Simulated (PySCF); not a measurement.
Compound: Au(NCMe)Me, C₃H₆AuN (singlet state).
Structure used (PBE0-D3(BJ)/def2-SVP), in Å, numbered top down from 1:
```
atom  x, y, z in Å
Au1    0.0112    0.0090   -1.4405
N2     0.0114    0.0120    0.6314
C3     0.0016    0.0041    1.7848
C4    -0.0098   -0.0050    3.2326
H5    -0.5526    0.8739    3.6090
H6     1.0204    0.0193    3.6160
H7    -0.5061   -0.9155    3.5980
C8     0.0067    0.0017   -3.4625
H9    -1.0239   -0.0132   -3.8538
H10    0.5322   -0.8849   -3.8542
H11    0.5089    0.8987   -3.8607
```

Method used: PySCF, PBE0-D3(BJ)/def2-SVP geometry optimisation, gas phase, def2 core potentials past Kr.

Take the most abundant isotopes and a rigid rotor. 

Problem. Give the principal moments of inertia and the rotational constants in MHz.

Solution. Ia = 6.44, Ib = 548.31, Ic = 548.31 u·Å²; 505379 MHz·u·Å²/I gives A = 78453, B = 921.7, C = 921.7 MHz.

Problem. What kind of rotor is it?

Solution. A prolate symmetric top, as the point group C3v requires two equal moments: κ = (2 × 921.7 − 78453 − 921.7)/(78453 − 921.7) = -1.00.

Problem. Where do the R-branch lines fall?

Solution. The dipole of 7.86 D lies along the symmetry axis, so ΔK = 0 and J+1 ← J falls at 2B(J+1) for every K: 1.84 GHz, 3.69 GHz, 5.53 GHz, 7.37 GHz, 9.22 GHz for J = 0 to 4.

Problem. Estimate the classical rotational partition function at 25 K, 200 K and 500 K.

Solution. Point group C3v, symmetry number σ = 3; q = (√π/σ)·√((kT/h)³/(ABC)), k/h = 20836.6 MHz/K: 860 at 25 K, 19500 at 200 K, 77000 at 500 K.

Not checked by PBE0-D3(BJ)/def2-SVP frequencies. Constants of a rigid frame at the computed geometry: no zero-point averaging, no centrifugal distortion.

Time: 45 s. Hardware: x86-64 server, one thread, no GPU, shared host. These figures are those of the optimisation.
